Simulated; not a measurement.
`C[CH](C)[InH2]` + `N=C(O)O` → `N=C(O)[O][InH2]` + `CCC`  (ligand exchange at the In–C bond)

Computed with an electronic-structure code on PBE0-D4/def2-TZVP structures; ΔE is electronic, products minus reactants. CCSD(T)/CBS is the MP2 limit (def2-TZVPP, def2-QZVPP) plus CCSD(T) − MP2 in def2-TZVPP, frozen cores. Elements past krypton have def2 core potentials. For In outer-core shells are correlated without core-valence functions, which leaves a few kJ/mol of doubt a bond. One conformer a species, not always the lowest.

```
          species  CCSD(T)/CBS(def2) energy (Eh)
 `C[CH](C)[InH2]`                     -309.35332
        `N=C(O)O`                     -244.90069
`N=C(O)[O][InH2]`                     -435.31201
            `CCC`                     -118.98051
```

Work out ΔE.

ΔE = (-435.31201) + (-118.98051) − (-309.35332) − (-244.90069) = -0.03851 Eh = -1.05 eV.

Largest T1 diagnostic among the species: 0.016.

Leaving LDA and LC-ωPBE aside and taking each functional with its dispersion term where it has one, the values, not all of them listed here, spread over 0.15 eV, from B97M-V to PBE-D4. LDA lies +0.07 eV from PBE without D4. In def2-TZVPP, CCSD(T) changes the Hartree–Fock value by +0.22 eV (the triples alone add +0.01 eV) and MP2 changes it by +0.25 eV.

Wall-clock times of runs on species here (7 to 13 atoms): PBE0-D4/def2-TZVPP single point (4 runs), 1.5 to 7 s each on 2 threads; PBE0-D4/def2-TZVP vibrational analysis (4 runs), 47 s to 10 min each on 2 threads, plus one NVIDIA H100 GPU for one of the runs. They ran on AMD EPYC 7R13 or Arm Neoverse V2 (where recorded). Some hosts and some GPUs were shared with other jobs. The program was a development build.
